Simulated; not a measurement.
Question: These are the eigenvalues of the occupied orbitals of an atom or ion with whole-number occupations (eV). Calculated with a radial shooting solver on a logarithmic mesh with Libxc functionals: Dirac Kohn-Sham, BLYP, spin-unpolarised, spherical densities, point nucleus.

| orbital | eigenvalue |
|---|---|
| 1s1/2 | -170200.8 |
| 2s1/2 | -33843.27 |
| 2p1/2 | -32743.25 |
| 2p3/2 | -24320.89 |
| 3s1/2 | -8954.002 |
| 3p1/2 | -8463.757 |
| 3p3/2 | -6447.730 |
| 3d3/2 | -5738.844 |
| 3d5/2 | -5376.623 |
| 4s1/2 | -2499.063 |
| 4p1/2 | -2270.873 |
| 4p3/2 | -1707.269 |
| 4d3/2 | -1367.509 |
| 4d5/2 | -1272.681 |
| 4f5/2 | -825.4976 |
| 4f7/2 | -798.1638 |
| 5s1/2 | -628.9501 |
| 5p1/2 | -531.5388 |
| 5p3/2 | -376.4507 |
| 5d3/2 | -239.0346 |
| 5d5/2 | -216.6856 |
| 6s1/2 | -119.0936 |
| 6p1/2 | -87.2650 |
| 5f5/2 | -59.3469 |
| 6p3/2 | -59.3402 |
| 5f7/2 | -55.2617 |
| 6d3/2 | -25.6848 |
| 7d3/2 | -8.4311 |

Which element is it, and in what charge state? The configuration may be excited. Open shells, if any, fill j = l - 1/2 first.

Answer: Z = 107, bohrium, charge +2: Bh2+ in [Rn] 5f14 6d4 7d1. The list shows which subshells hold electrons but not how many an open one holds; the 1s level, -6254.8 hartree, gives Z - s = 111.8 by -(Z - s)^2/2, which with screening and relativity narrows Z to a few neighbours, and the depths of the outer levels then fix element, charge and occupations together.

Time and hardware: the run behind this needed 0.32 s of wall time on one thread (processor not recorded).
